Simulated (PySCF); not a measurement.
Constitutional and geometric isomers with formula C2H3B. Gas-phase values, no solvent. Strings in code marks are SMILES.

The HOMO–LUMO gap from two functionals at the same geometries (PBE0-D3(BJ)/def2-TZVP), both in PySCF: PBE-D3(BJ)/def2-TZVP and PBE0-D3(BJ)/def2-TZVP. 

```json
[
 {"species": "`B1C=C1`", "PBE0-D3(BJ)/def2-TZVP (eV)": "7.76"},
 {"species": "`B=C=C`", "PBE0-D3(BJ)/def2-TZVP (eV)": "3.72"},
 {"species": "`C(B)#C`", "PBE0-D3(BJ)/def2-TZVP (eV)": "5.69"}
]
```

Task: What does PBE-D3(BJ)/def2-TZVP give for each?

Result: 
- `B1C=C1`: 5.28
- `B=C=C`: 1.67
- `C(B)#C`: 3.51
Over these rows, drawn at random from the members with no instability flagged (it was tested for open shells, ions and some series alone), PBE minus PBE0-D3(BJ): mean -2.24 eV, from -2.48 eV to -2.05 eV.
